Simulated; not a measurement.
All-electron atom: the rutherfordium ion Rf2+ in [Rn] 5f14 7s2 (the NIST ground configuration). All-electron calculation, scalar-relativistic Kohn-Sham, MS2 meta-GGA, spin-polarised, spherical densities, finite nucleus; meta-GGA in the generalised Kohn-Sham scheme; Fermi nuclear charge, rms radius 5.95 fm (estimated from 0.836 A^(1/3) + 0.57 fm). Program: a radial shooting solver on a logarithmic mesh with Libxc functionals.

X-ray form factor f0, the Fourier transform of the density (f0(0) = 102):

| sin(theta)/lambda (1/angstrom) | f0 (electrons) |
|---|---|
| 0.05 | 100.903 |
| 0.1 | 97.941 |
| 0.15 | 93.828 |
| 0.2 | 89.201 |
| 0.25 | 84.435 |
| 0.3 | 79.725 |
| 0.4 | 70.921 |
| 0.5 | 63.357 |
| 0.6 | 57.105 |
| 0.8 | 47.663 |
| 1 | 40.890 |
| 1.25 | 34.588 |
| 1.5 | 29.591 |
| 2 | 21.757 |

The calculation behind this took 0.35 s of wall time on one thread of Arm Neoverse V2. The host was shared with other jobs, which can slow a run.
